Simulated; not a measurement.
## Worked example: C2HF3 + B(CH3)2 → C2HF2 + B(CH3)2F

Gas-phase species: C2HF3 (trifluoroethylene) `FC=C(F)F`, singlet; B(CH3)2, doublet; C2HF2 `F/[C]=C\F`, doublet; B(CH3)2F, singlet. A radical takes F: the energy is the difference in strength between the C–F bond broken and the B–F bond made.

Shapes, held fixed at every level: PBE0-D4/def2-TZVP. Programs: an electronic-structure code. The zero-point and thermal change to 298 K, harmonic and unscaled (PBE0-D4/def2-TZVP), is +2.4 kJ/mol.

At B2PLYP/def2-TZVPP; 1 Eh = 2625.50 kJ/mol:

```
 species  energy (Eh)
   C2HF3  -376.230562
 B(CH3)2  -104.529835
   C2HF2  -276.308404
B(CH3)2F  -204.520887
```

Work out ΔH(298 K) of the reaction at this level.


1. Products less reactants: (-276.308404) + (-204.520887) − [(-376.230562) + (-104.529835)] = -0.068894 Eh = -180.9 kJ/mol.
2. With the thermal change: -180.9 + (+2.4) = -178.5 kJ/mol.

Other levels give -197.1 (HF/def2-TZVPP) to -153.0 kJ/mol (SPW92/def2-TZVPP). No measured value is set beside it here. Spin contamination: C2HF2 (⟨S²⟩ up to 0.94). Open shells run unrestricted. The median of the other correlated levels is -169.2 kJ/mol.

Time and hardware: 32 timed runs behind this (inputs of 5 to 10 atoms) needed 0.65 s to 2 min of wall time each (median 3.8 s), on 2 to 4 threads of Arm Neoverse V2 (where recorded), plus one NVIDIA H100 GPU for one of the runs. Some hosts and some GPUs were shared, so the times are rough. The program was a development build.
